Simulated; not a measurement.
Reactions of C₂H₃F₃ (`FCC(F)F`).

Computed with an electronic-structure code on PBE0-D4/def2-TZVP structures; ΔE is electronic, products minus reactants. CCSD(T)/CBS adds triple-zeta CCSD(T) − MP2 to the extrapolated MP2 energy (def2 sets, frozen cores). This one scheme is used for every species. Double bonds are as drawn, so ΔE can hold a change between cis and trans. DFT in def2-TZVPP. For Ge outer-core shells are correlated without core-valence functions, which leaves a few kJ/mol of doubt a bond. Scalar relativity is left out up to krypton. Each species was taken in one conformer, which may not be the lowest.

```
                                               reaction  CCSD/CBS(def2) (eV)  PBE0-D4 (eV)  CCSD(T)/CBS(def2) (eV)
             `FCC(F)F` + GeH₄ → `FC[CH](F)[GeH3]` + H–F                -0.23         -0.13                   -0.26
             `FCC(F)F` + BH₃ → `BC(F)F` + fluoromethane                -0.01         -0.05                   -0.01
     `FCC(F)F` + `C1CO1` → `FC(F)C1CO1` + fluoromethane                -0.06         -0.06                   -0.07
        `FCC(F)F` + `N#CO` → `N#COCF` + difluoromethane                 0.39          0.37                    0.38
`FCC(F)F` + `C/C=C\F` → `C/C=C(\F)CF` + difluoromethane                 0.02          0.00                    0.02
```

Largest T1 diagnostic: 0.014, for `N#CO`.

Wall-clock times of runs on species here (2 to 12 atoms): PBE0-D4/def2-TZVPP single point (14 runs), 0.15 to 6.5 s each; PBE0-D4/def2-TZVP vibrational analysis (11 runs), 1.2 s to 5.8 min each. They ran on 2 to 4 threads of various AMD EPYC and Arm Neoverse processors (where recorded). Some hosts were shared, and the program was a development build.
